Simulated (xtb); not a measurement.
xtb input (GFN2-xTB):

```bash
xtb mol.xyz --gfn 2 --sp --chrg -1 --uhf 1
```
mol.xyz:
```
2

Cs    -0.00000000    -0.00000000    -1.77065809
I      0.00000000     0.00000000     1.83747538
```

Output:

```
-----------------------------------------------------------
     |                   =====================                   |
     |                           x T B                           |
     |                   =====================                   |
     |                         S. Grimme                         |
     |          Mulliken Center for Theoretical Chemistry        |
     |                    University of Bonn                     |
      -----------------------------------------------------------

   xtb is free software: you can redistribute it and/or modify it under
   the terms of the GNU Lesser General Public License as published by
   the Free Software Foundation, either version 3 of the License, or
   (at your option) any later version.

   xtb is distributed in the hope that it will be useful,
   but WITHOUT ANY WARRANTY; without even the implied warranty of
   MERCHANTABILITY or FITNESS FOR A PARTICULAR PURPOSE.  See the
   GNU Lesser General Public License for more details.

   Cite this work as:
   * C. Bannwarth, E. Caldeweyher, S. Ehlert, A. Hansen, P. Pracht,
     J. Seibert, S. Spicher, S. Grimme, WIREs Comput. Mol. Sci., 2020, 11,
     e01493. DOI: 10.1002/wcms.1493

   for GFN2-xTB:
   * C. Bannwarth, S. Ehlert and S. Grimme., J. Chem. Theory Comput., 2019,
     15, 1652-1671. DOI: 10.1021/acs.jctc.8b01176
   for GFN1-xTB:
   * S. Grimme, C. Bannwarth, P. Shushkov, J. Chem. Theory Comput., 2017,
     13, 1989-2009. DOI: 10.1021/acs.jctc.7b00118
   for GFN0-xTB:
   * P. Pracht, E. Caldeweyher, S. Ehlert, S. Grimme, ChemRxiv, 2019, preprint.
     DOI: 10.26434/chemrxiv.8326202.v1
   for GFN-FF:
   * S. Spicher and S. Grimme, Angew. Chem. Int. Ed., 2020, 59, 15665-15673.
     DOI: 10.1002/anie.202004239

   for ALPB and GBSA implicit solvation:
   * S. Ehlert, M. Stahn, S. Spicher, S. Grimme, J. Chem. Theory Comput.,
     2021, 17, 4250-4261. DOI: 10.1021/acs.jctc.1c00471

   for ddCOSMO and CPCM-X implicit solvation:
   * M. Stahn, S. Ehlert, S. Grimme, J. Phys. Chem. A,
     2023, XX, XXXX-XXXX. DOI: 10.1021/acs.jpca.3c04382

   for DFT-D4:
   * E. Caldeweyher, C. Bannwarth and S. Grimme, J. Chem. Phys., 2017,
     147, 034112. DOI: 10.1063/1.4993215
   * E. Caldeweyher, S. Ehlert, A. Hansen, H. Neugebauer, S. Spicher,
     C. Bannwarth and S. Grimme, J. Chem. Phys., 2019, 150, 154122.
     DOI: 10.1063/1.5090222
   * E. Caldeweyher, J.-M. Mewes, S. Ehlert and S. Grimme, Phys. Chem. Chem. Phys.
     2020, 22, 8499-8512. DOI: 10.1039/D0CP00502A

   for sTDA-xTB:
   * S. Grimme and C. Bannwarth, J. Chem. Phys., 2016, 145, 054103.
     DOI: 10.1063/1.4959605

   in the mass-spec context:
   * V. Asgeirsson, C. Bauer and S. Grimme, Chem. Sci., 2017, 8, 4879.
[...]
  20     -4.2055334 -0.244782E-11  0.140E-05    1.93    5067.4  T

   *** convergence criteria satisfied after 20 iterations ***

         #    Occupation            Energy/Eh            Energy/eV
      -------------------------------------------------------------
         1        2.0000           -0.4210012             -11.4560
         2        2.0000           -0.1587142              -4.3188
         3        2.0000           -0.1565822              -4.2608
         4        2.0000           -0.1565822              -4.2608
         5        1.0000            0.0102325               0.2784 (HOMO)
         6                          0.0810780               2.2062 (LUMO)
         7                          0.0810780               2.2062
         8                          0.3364164               9.1544
         9                          0.3807317              10.3602
        10                          0.3807317              10.3602
       ...                                ...                  ...
        13                          0.3825712              10.4103
      -------------------------------------------------------------
                  HL-Gap            0.0708456 Eh            1.9278 eV
             Fermi-level           -0.0137598 Eh           -0.3744 eV

 SCC (total)                   0 d,  0 h,  0 min,  0.003 sec
 SCC setup                      ...        0 min,  0.000 sec (  3.384%)
 Dispersion                     ...        0 min,  0.000 sec (  1.284%)
 classical contributions        ...        0 min,  0.000 sec (  0.772%)
 integral evaluation            ...        0 min,  0.000 sec ( 10.771%)
 iterations                     ...        0 min,  0.002 sec ( 68.964%)
 molecular gradient             ...        0 min,  0.000 sec ( 11.754%)
 printout                       ...        0 min,  0.000 sec (  2.556%)

         :::::::::::::::::::::::::::::::::::::::::::::::::::::
         ::                     SUMMARY                     ::
         :::::::::::::::::::::::::::::::::::::::::::::::::::::
         :: total energy              -4.204861447492 Eh    ::
         :: gradient norm              0.015228903288 Eh/a0 ::
         :: HOMO-LUMO gap              1.927805931087 eV    ::
         ::.................................................::
         :: SCC energy                -4.205533427234 Eh    ::
         :: -> isotropic ES            0.151048510200 Eh    ::
         :: -> anisotropic ES         -0.006729284227 Eh    ::
         :: -> anisotropic XC         -0.001355192690 Eh    ::
         :: -> dispersion             -0.000632632891 Eh    ::
         :: repulsion energy           0.000671979742 Eh    ::
         :: add. restraining           0.000000000000 Eh    ::
         :: total charge              -1.000000000000 e     ::
         :::::::::::::::::::::::::::::::::::::::::::::::::::::

           -------------------------------------------------
          |                Property Printout                |
           -------------------------------------------------

    * Orbital Energies and Occupations

         #    Occupation            Energy/Eh            Energy/eV
      -------------------------------------------------------------
         1        2.0000           -0.4210012             -11.4560
         2        2.0000           -0.1587142              -4.3188
         3        2.0000           -0.1565822              -4.2608
         4        2.0000           -0.1565822              -4.2608
         5        1.0000            0.0102325               0.2784 (HOMO)
         6                          0.0810780               2.2062 (LUMO)
         7                          0.0810780               2.2062
         8                          0.3364164               9.1544
Note: The following floating-point exceptions are signalling: IEEE_UNDERFLOW_FLAG IEEE_DENORMAL
normal termination of xtb
         9                          0.3807317              10.3602
        10                          0.3807317              10.3602
        11                          0.3815938              10.3837
        12                          0.3815938              10.3837
        13                          0.3825712              10.4103
      -------------------------------------------------------------
                  HL-Gap            0.0708456 Eh            1.9278 eV
             Fermi-level           -0.0137598 Eh           -0.3744 eV

     #   Z          covCN         q      C6AA      α(0)
     1  55 Cs       0.720    -0.087   531.094    75.505
     2  53 I        0.720    -0.913   445.641    36.446

 Mol. C6AA /au·bohr⁶  :       1861.323336
 Mol. C8AA /au·bohr⁸  :     396338.810995
 Mol. α(0) /au        :        111.950901

Wiberg/Mayer (AO) data.
largest (>0.10) Wiberg bond orders for each atom

 ---------------------------------------------------------------------------
     #   Z sym  total        # sym  WBO       # sym  WBO       # sym  WBO
 ---------------------------------------------------------------------------
     1  55 Cs   0.168 --     2 I    0.168
     2  53 I    0.168 --     1 Cs   0.168
 ---------------------------------------------------------------------------

molecular dipole:
                 x           y           z       tot (Debye)
 q only:        0.000       0.000      -2.876
   full:        0.000      -0.000      -1.283       3.260
molecular quadrupole (traceless):
                xx          xy          yy          xz          yz          zz
 q only:        5.991       0.000       5.991       0.000       0.000     -11.982
  q+dip:       11.593       0.000      11.593      -0.000      -0.000     -23.186
   full:       12.815       0.000      12.815      -0.000      -0.000     -25.631

           -------------------------------------------------
          | TOTAL ENERGY               -4.204861447492 Eh   |
          | GRADIENT NORM               0.015228903288 Eh/α |
          | HOMO-LUMO GAP               1.927805931087 eV   |
           -------------------------------------------------

------------------------------------------------------------------------
------------------------------------------------------------------------
 total:
 SCF:
```
